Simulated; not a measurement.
Consider the formal exchange of groups at a Ge–Si bond: `F[Si](Cl)(Cl)[GeH3]` + `C#C[SiH3]` → `C#C[SiH2][GeH3]` + `F[SiH](Cl)Cl`.

Computed with an electronic-structure code on PBE0-D4/def2-TZVP structures; ΔE is electronic, products minus reactants. CBS: MP2 limit from def2 TZ/QZ plus the TZ coupled-cluster correction, frozen cores. Functionals use def2-TZVPP. For Ge outer-core shells are correlated without core-valence functions, which leaves a few kJ/mol of doubt a bond. Scalar relativity is left out up to krypton.

(1) Is it downhill or uphill in electronic energy at CCSD(T)/CBS, and by how much? (Best estimate.)

(2) What do these levels give: revPBE-D4, r2SCAN-D4, BHLYP-D4, CAM-B3LYP-D4, PBE, r2SCAN, r2SCANh, CAM-B3LYP, RPA@PBE/def2-TZVPP, HF/def2-SVP, MP2/def2-TZVPP, SCS-MP2/def2-QZVPP? (An estimate is asked.)

Largest T1 diagnostic among the species: 0.013.

Results:

(1) Computed: Downhill: ΔE = -1.2 kcal/mol.

(2) Computed: revPBE-D4 -0.3, r2SCAN-D4 -1.1, BHLYP-D4 -0.6, CAM-B3LYP-D4 -0.6, PBE -0.9, r2SCAN -1.2, r2SCANh -1.3, CAM-B3LYP -1.0, RPA@PBE/def2-TZVPP -1.3, HF/def2-SVP -1.2, MP2/def2-TZVPP -1.5, SCS-MP2/def2-QZVPP -1.3 kcal/mol.

Leaving LDA and LC-ωPBE aside and taking each functional with its dispersion term where it has one, the values, not all of them listed here, spread over 1.8 kcal/mol, from PBE-QIDH to BLYP-D4. The D4 term adds +0.8 kcal/mol with B3LYP and +0.4 kcal/mol with PBE0; it sums over pairs of atoms, weighted by their polarisabilities, and B3LYP, whose exchange is more repulsive, gets the larger term.

B3LYP here is the variant with VWN-RPA as its local correlation; programs differ in this.

Wall times of runs on species here (5 to 10 atoms): revPBE-D4/def2-TZVPP single point (4 runs), 0.75 to 2 s each; BHLYP-D4/def2-TZVPP single point (4 runs), 0.95 to 4.2 s each; B3LYP-D4/def2-TZVPP single point (4 runs), 1.3 to 7 s each; CCSD(T)/def2-TZVPP single point (4 runs), 6.5 s to 3.1 min each. They ran on 2 to 4 threads of Arm Neoverse N1 or Arm Neoverse V2 (where recorded). Some hosts were shared with other jobs. The program was a development build.
